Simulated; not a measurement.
Results of a calculation; reference values are marked as such.
Ionisation of neutral americium, [Rn] 5f7 7s2, to Am+, [Rn] 5f7 7s1, under several functionals. Dirac Kohn-Sham, spin-unpolarised, spherical densities, point nucleus; open shells fill j = l - 1/2 first; a radial shooting solver on a logarithmic mesh with Libxc functionals.

| functional | E(Am) (hartree) | Exc (hartree) | IE (eV) | -e(HOMO) (eV) | <r> HOMO (bohr) | IE error (eV) |
|---|---|---|---|---|---|---|
| exchange-only LDA | -30495.7666 | -483.0945 | 5.752 | 0.585 | 1.452 | -0.222 |
| exchange-only PBE | -30515.0986 | -502.5864 | 5.827 | 0.676 | 1.452 | -0.147 |
| BP86 | -30524.0329 | -511.6185 | 6.573 | 1.732 | 1.428 | +0.599 |
| LDA (Slater exchange, Perdew-Zunger correlation) | -30505.9392 | -493.3748 | 6.636 | 1.777 | 1.428 | +0.662 |
| PBEsol | -30513.6910 | -501.1871 | 6.413 | 1.646 | 1.426 | +0.439 |
| SOGGA | -30512.9313 | -500.4235 | 6.295 | 1.565 | 1.426 | +0.322 |
| Wu-Cohen GGA | -30519.2637 | -506.8123 | 6.395 | 1.624 | 1.427 | +0.422 |
| exchange-only B88 | -30517.1990 | -504.7108 | 5.801 | 0.668 | 1.450 | -0.173 |

NIST Atomic Spectra Database: 5.974 eV (measured). Closest: exchange-only PBE. The Delta-SCF values span 0.88 eV, the total energies 28.27 hartree. The highest occupied level is 5f7/2. Spin polarisation and multiplet splitting are left out, so open shells lie too high by an amount that depends on their filling.

Beside tabulated values, note that spin-unpolarised runs miss the spin-polarisation part of the exchange energy of open shells.

Run times: 16 timed runs behind this took 0.21 to 0.24 s of wall time each (median 0.23 s), on one thread (processor not recorded).
